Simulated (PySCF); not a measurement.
Mean polarisability (bohr³) of eight silicon and germanium compounds: PBE beside ωB97X, computed with PySCF for isolated molecules in the bases named; differences from unrounded values. The eight are the first of their class met in an unordered collection, after screening for sound electronic states; none was chosen by its value. Each molecule has one DFT geometry for both levels.

```csv
molecule,basis,ωB97X,PBE,difference
"Si(H)2(Me)(OMe) (C2H8OSi), SMILES CO[SiH2]C",def2-TZVP,54.3,57.1,2.8
"C2H9FOSi2, SMILES OCC[SiH2][SiH2]F",def2-TZVP,81.7,86.8,5.1
"dichloro(silylmethyl)silane (CH6Cl2Si2), SMILES [SiH3]C[SiH](Cl)Cl",def2-TZVP,83.6,88.1,4.5
"C3H9FSi2, SMILES F/C=C(/[SiH3])C[SiH3]",def2-TZVP,89.2,94.0,4.7
"C2H9FSi2, SMILES C([SiH3])[Si@H](F)C",def2-TZVP,74.9,79.0,4.1
"C3H7NSi, SMILES C1(C)=NC[SiH2]1",def2-TZVP,66.8,70.8,4.0
"CH9FOSi3, SMILES C[SiH2]O[Si@H](F)[SiH3]",def2-TZVP,91.5,97.0,5.5
"CH₈OSi₂, SMILES C[SiH2]O[SiH3]",def2-TZVP,66.0,69.5,3.4
```

PBE lies below ωB97X in 0 and above it in 8 of the eight; the mean signed difference is 4.3 and the largest 5.5 bohr³.
